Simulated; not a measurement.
Reaction (ligand exchange at the Si–N bond): `BN([SiH2][SiH3])[SiH2]Cl` + `C[SiH](S)Cl` → `C[SiH](Cl)S[SiH2]Cl` + `BN[SiH2][SiH3]`

Isolated molecules relaxed with PBE0-D4/def2-TZVP; ΔE leaves out vibrations. CBS: MP2 limit from def2 TZ/QZ plus the TZ coupled-cluster correction, frozen cores. Functionals use def2-TZVPP. Each species was taken in one conformer, which may not be the lowest.

`BN([SiH2][SiH3])[SiH2]Cl`:

Cartesian coordinates in Å:
```
B 1.039 1.669 -0.101
N -0.150 0.918 0.025
Si -0.408 -0.448 -1.071
Si 0.962 -2.254 -0.490
Si -1.315 1.285 1.255
Cl -1.475 -0.314 2.540
H 1.822 1.384 -0.964
H 1.258 2.580 0.646
H -1.843 -0.828 -0.954
H -0.146 0.002 -2.462
H 0.774 -3.361 -1.466
H 2.387 -1.828 -0.510
H 0.618 -2.738 0.872
H -2.656 1.471 0.658
H -0.868 2.464 2.021
```

`C[SiH](S)Cl`:

```xyz
9

C    -0.842   -0.749    0.376
Si    0.785    0.076    0.041
S     0.793    1.157   -1.792
Cl    1.210    1.303    1.642
H    -1.088   -1.437   -0.436
H    -1.640   -0.007    0.458
H    -0.796   -1.307    1.314
H     1.905   -0.882   -0.093
H    -0.327    1.845   -1.510
```

`C[SiH](Cl)S[SiH2]Cl`:

Cartesian coordinates in Å:
```
C -1.455 0.992 -1.673
Si -0.150 0.027 -0.782
Cl -0.631 -1.975 -0.785
S -0.071 0.781 1.217
Si 1.212 -0.634 2.149
Cl 3.003 -0.820 1.164
H -2.426 0.863 -1.192
H -1.529 0.651 -2.708
H -1.202 2.056 -1.673
H 1.180 0.133 -1.418
H 0.600 -1.976 2.196
H 1.470 -0.098 3.503
```

`BN[SiH2][SiH3]`:

Cartesian coordinates in Å:
```
B -2.000 -0.240 -1.233
N -1.282 -0.228 -0.033
Si 0.346 -0.821 0.222
Si 1.802 0.933 0.767
H -1.493 -0.716 -2.208
H -3.104 0.224 -1.265
H -1.741 0.187 0.767
H 0.348 -1.811 1.336
H 0.767 -1.494 -1.031
H 1.903 1.899 -0.360
H 1.295 1.659 1.965
H 3.160 0.406 1.075
```

CCSD(T)/CBS gives -0.12 eV.

(1) Another level gave -0.24 eV. Which?
A. HF/def2-TZVPP
B. B2PLYP/def2-TZVPP
C. r2SCAN-D4/def2-TZVPP
D. PBE-D4/def2-TZVPP

Largest T1 diagnostic among the species: 0.013.

Answers

(1) D. PBE-D4 -0.24, HF/def2-TZVPP -0.08, B2PLYP -0.14, r2SCAN-D4 -0.19 eV.

CCSD(T)/CBS has its own doubt, a few kJ/mol and more with outer-core shells, so smaller differences from it don't rank the levels.

Wall-clock times of runs on species here (9 to 15 atoms): PBE-D4/def2-TZVPP single point (4 runs), 2.1 to 4.9 s each on 2 to 4 threads, plus one NVIDIA H100 GPU for 2 of the runs; r2SCAN-D4/def2-TZVPP single point (4 runs), 2.5 to 6 s each on 2 to 4 threads, plus one NVIDIA H100 GPU for 2 of the runs; PBE0-D4/def2-TZVP relaxation (4 runs), 26 to 71 s each on 2 to 4 threads, plus one NVIDIA H100 GPU for 2 of the runs; PBE0-D4/def2-TZVP vibrational analysis (2 runs), 2 to 2.1 min each on 2 to 4 threads. They ran on AMD EPYC 7R13 or Arm Neoverse V2 (where recorded). Some hosts and some GPUs were shared, so the times are rough. The program was a development build.
